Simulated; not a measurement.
Results of a calculation; reference values are marked as such.
Ionisation ladder of nitrogen, from N to N6+. Each ion is in the ground configuration listed by NIST, and IE = E(next ion) - E(this ion), with E = 0 for the bare nucleus. Level of theory: Dirac Kohn-Sham, exchange-only PBE, spin-unpolarised, spherical densities, finite nucleus; open shells fill j = l - 1/2 first; Fermi nuclear charge, rms radius 2.5582 fm (a radial shooting solver on a logarithmic mesh with Libxc functionals).

species  configuration  IE, Delta-SCF (eV)  -e(HOMO) (eV)   HOMO  <r> HOMO (bohr)  IE, NIST (eV)       kind  error (eV)
N         [He] 2s2 2p3              12.715          6.297  2p3/2             1.51         14.534       exp.      -1.819
N+        [He] 2s2 2p2              27.933         19.780  2p1/2             1.29         29.601  semi-emp.      -1.668
N2+       [He] 2s2 2p1              46.201         36.593  2p1/2             1.14         47.445  semi-emp.      -1.244
N3+           [He] 2s2              76.892         67.120  2s1/2             1.11         77.474       exp.      -0.581
N4+           [He] 2s1              96.634         86.768  2s1/2             1.06         97.890       exp.      -1.256
N5+               [He]              559.95         510.41  1s1/2            0.227         552.07     theory        +7.9
N6+                1s1              656.06         609.74  1s1/2            0.217         667.05     theory       -11.0

Reference values: NIST Atomic Spectra Database (exp. = measured, semi-emp. = semi-empirical, theory = theoretical value adopted there). The ionisation energy per charge of the ion left behind rises most, in proportion, at N5+ ([He]), from 19.327 to 93.325 eV. Against the entries that are not theoretical the mean signed error is -4.6 % and the largest -12.5 %. Spin polarisation and multiplet splitting are left out, so open shells lie too high by an amount that depends on their filling.

Beside tabulated values, note that spin-unpolarised runs miss the spin-polarisation part of the exchange energy of open shells.

Timing: 7 timed runs behind this took 0.02 to 0.05 s of wall time each (median 0.04 s), on one thread (processor not recorded).
